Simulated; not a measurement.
Reactions of CH$_{6}$F$_{2}$GeSi, SMILES `F[CH2][GeH]([F])[SiH3]`.

Gas-phase electronic energies from the program, PBE0-D4/def2-TZVP geometries. CCSD(T)/CBS is the MP2 limit (def2-TZVPP, def2-QZVPP) plus CCSD(T) − MP2 in def2-TZVPP, frozen cores. This one scheme is used for every species. Functionals use def2-TZVPP. For Ge outer-core shells are correlated without core-valence functions, which leaves a few kJ/mol of doubt a bond. Scalar relativity is left out up to krypton. One conformer a species, not always the lowest.

```json
{"reaction": "`F[CH2][GeH]([F])[SiH3]` → `[CH3][Ge]([F])([F])[SiH3]`", "PBE-D4 (kJ/mol)": "-188", "PBE0-D4 (kJ/mol)": "-191", "ωB97X-V (kJ/mol)": "-193", "r2SCAN-D4 (kJ/mol)": "-199", "CCSD(T)/CBS(def2) (kJ/mol)": "-201"}
{"reaction": "`F[CH2][GeH]([F])[SiH3]` + H₂ → `[CH3][GeH]([F])[SiH3]` + H–F", "PBE-D4 (kJ/mol)": "-126", "PBE0-D4 (kJ/mol)": "-135", "ωB97X-V (kJ/mol)": "-127", "r2SCAN-D4 (kJ/mol)": "-128", "CCSD(T)/CBS(def2) (kJ/mol)": "-142"}
{"reaction": "`F[CH2][GeH]([F])[SiH3]` → `[CH]F` + `[F][GeH2][SiH3]`", "PBE-D4 (kJ/mol)": "392", "PBE0-D4 (kJ/mol)": "398", "ωB97X-V (kJ/mol)": "379", "r2SCAN-D4 (kJ/mol)": "395", "CCSD(T)/CBS(def2) (kJ/mol)": "376"}
{"reaction": "`F[CH2][GeH]([F])[SiH3]` + CH₄ → `[CH3][GeH]([F])[CH2]F` + SiH₄", "PBE-D4 (kJ/mol)": "31", "PBE0-D4 (kJ/mol)": "27", "ωB97X-V (kJ/mol)": "19", "r2SCAN-D4 (kJ/mol)": "25", "CCSD(T)/CBS(def2) (kJ/mol)": "18"}
{"reaction": "`F[CH2][GeH]([F])[SiH3]` → `[CH3][GeH]([F])[SiH2]F`", "PBE-D4 (kJ/mol)": "-216", "PBE0-D4 (kJ/mol)": "-223", "ωB97X-V (kJ/mol)": "-225", "r2SCAN-D4 (kJ/mol)": "-230", "CCSD(T)/CBS(def2) (kJ/mol)": "-237"}
{"reaction": "`F[CH2][GeH]([F])[SiH3]` + H₂O → `[OH][GeH]([F])[SiH3]` + `CF`", "PBE-D4 (kJ/mol)": "-61", "PBE0-D4 (kJ/mol)": "-63", "ωB97X-V (kJ/mol)": "-70", "r2SCAN-D4 (kJ/mol)": "-69", "CCSD(T)/CBS(def2) (kJ/mol)": "-65"}
{"reaction": "`F[CH2][GeH]([F])[SiH3]` + NH₃ → `[NH2][GeH]([F])[SiH3]` + `CF`", "PBE-D4 (kJ/mol)": "-41", "PBE0-D4 (kJ/mol)": "-44", "ωB97X-V (kJ/mol)": "-47", "r2SCAN-D4 (kJ/mol)": "-45", "CCSD(T)/CBS(def2) (kJ/mol)": "-47"}
{"reaction": "`F[CH2][GeH]([F])[SiH3]` + `[NH2][AlH2]` → `FC[NH][AlH2]` + `[F][GeH2][SiH3]`", "PBE-D4 (kJ/mol)": "9", "PBE0-D4 (kJ/mol)": "8", "ωB97X-V (kJ/mol)": "8", "r2SCAN-D4 (kJ/mol)": "10", "CCSD(T)/CBS(def2) (kJ/mol)": "13"}
{"reaction": "`F[CH2][GeH]([F])[SiH3]` + CH₄ → `[CH3][GeH]([F])[SiH3]` + `CF`", "PBE-D4 (kJ/mol)": "-11", "PBE0-D4 (kJ/mol)": "-15", "ωB97X-V (kJ/mol)": "-14", "r2SCAN-D4 (kJ/mol)": "-12", "CCSD(T)/CBS(def2) (kJ/mol)": "-17"}
{"reaction": "`F[CH2][GeH]([F])[SiH3]` → `FC[SiH3]` + `[F][GeH]`", "PBE-D4 (kJ/mol)": "124", "PBE0-D4 (kJ/mol)": "136", "ωB97X-V (kJ/mol)": "130", "r2SCAN-D4 (kJ/mol)": "138", "CCSD(T)/CBS(def2) (kJ/mol)": "126"}
```

Largest T1 diagnostic: 0.018, for `[CH]F`.

Wall-clock times of runs on species here (2 to 11 atoms): PBE0-D4/def2-TZVPP single point (20 runs), 0.05 to 6 s each on 2 to 4 threads; r2SCAN-D4/def2-TZVPP single point (20 runs), 0.2 to 7.5 s each on 2 to 4 threads; CCSD(T)/def2-TZVPP single point (20 runs), 0.1 s to 6.8 min each on 2 to 4 threads, plus one NVIDIA H100 GPU for 4 of the runs; PBE0-D4/def2-TZVP vibrational analysis (15 runs), 0.15 s to 2.5 min each on 2 to 4 threads; CCSD(T)/def2-QZVPP single point (10 runs), 0.15 to 77 s each on 2 threads; MP2/def2-QZVPP single point (10 runs), 3.1 to 40 s each on 2 to 4 threads, plus one NVIDIA H100 GPU for 3 of the runs. They ran on various AMD EPYC and Arm Neoverse processors (where recorded). Some hosts and some GPUs were shared, and the program was a development build.
